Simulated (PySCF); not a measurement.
# Finite-field polarisability of Sn²⁺ (tin, charge +2)

[Kr] 4d10 5s2, closed-shell 1S. Calculation: PySCF 2.14, in def2-QZVPPD with the def2 core potential (28 electrons) (8s6p5d4f1g, 88 functions); scalar relativity through the core potential. Frozen: 4s2 4p6 4d10. Energy changes in a uniform field (μhartree):

```json
{"axis": "x", "F (au)": "0.0033", "HF": "-97.177", "MP2": "-94.841", "CCSD": "-93.098", "CCSD(T)": "-93.098"}
{"axis": "x", "F (au)": "0.0066", "HF": "-388.726", "MP2": "-379.387", "CCSD": "-372.425", "CCSD(T)": "-372.425"}
```

**Question.** Derive α along x at CCSD(T) from the two fields.

**Answer.** With ΔE = −αF²/2 − γF⁴/24, α = −(16 ΔE(F) − ΔE(2F))/(6F²) = 17.10 bohr³.

**Question.** And the mean polarisability at each level?

**Answer.** HF 17.85, MP2 17.42, CCSD 17.10, CCSD(T) 17.10 bohr³.
